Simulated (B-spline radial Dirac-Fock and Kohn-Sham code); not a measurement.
X-ray emission lines of Ds⁹⁷⁺

System: darmstadtium as Ds⁹⁷⁺ in the configuration [Ne] 3s2 3p1 (predicted ground configuration).

Input of the calculation (task.json; shells as n, l, electrons):

```json
{"items": [{
  "Z": 110,
  "q": 97,
  "cfg": [[1, 0, 2], [2, 0, 2], [2, 1, 6], [3, 0, 2], [3, 1, 1]],
  "A": 282,
  "rrms": 6.0522,
  "do": ["binding"]
}]}
```

Command: `python xray_run.py task.json out`

These are calculated numbers from a radial finite-basis atomic code; the model is relaxed Dirac-Fock hole states (ΔSCF) with Breit and QED corrections and a finite nucleus. A line energy is the difference of two single-hole energies; the list is a selection of electric-dipole transitions between resolved j subshells. Electron correlation is not included.

```
 line  energy (eV)  wavelength (Å)
 K-L3     156314.2        0.079317
 K-L2     146421.5        0.084676
L2-M1      27486.2         0.45108
L3-M1      17593.5         0.70472
```
